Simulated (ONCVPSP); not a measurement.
**Transferability test, ONCV potential for nitrogen**

```
Element                 : nitrogen (N)
Generator               : ONCVPSP 4.0.1
Type                    : optimised norm-conserving Vanderbilt (ONCV)
Functional              : PBE
Relativity              : scalar-relativistic
Frozen core             : [He]
Valence charge          : 5
Reference configuration : 2s2 2p3
Partial waves           : 2s: rc 1.05 bohr, ncon 4, nbas 7, qcut 5.2 1/bohr, 2 projectors, debl 2.2 Ha; 2p: rc 2.00 bohr, ncon 4, nbas 7, qcut 5.9 1/bohr, 2 projectors, debl 1.9 Ha; d scattering state at 0.28 Ha: rc 1.95 bohr, ncon 5, nbas 8, qcut 4.6 1/bohr, 2 projectors, debl 1.8 Ha
Local potential         : polynomial inside 1.00 bohr (lpopt 5, dvloc0 6 Ha)
Core correction         : Teter function, fcfact 5.75, rcfact 1.05
```

Energies are relative to the spin-unpolarised reference configuration 2s2 2p3; without spin polarisation the order of configurations can differ from experiment. Not all tests gave a result: 1 of 4 tests not solved or not reliable.

| valence configuration | charge | ΔE all-electron (eV) | error AE − PS (meV) |
| --- | --- | --- | --- |
| 2s2 2p2 | +1 | 13.591 | +73 |
| 2s2 2p1 | +2 | 42.445 | +571 |
| 2s2 2p0 | +3 | 89.527 | +2155 |

Levels in the configuration 2s2 2p0:

```
level  all-electron (eV)  pseudo (eV)
   2s            -68.125      -66.957
```

Timing: the ONCVPSP run behind this took 2.3 s of wall time on one thread (processor not recorded).
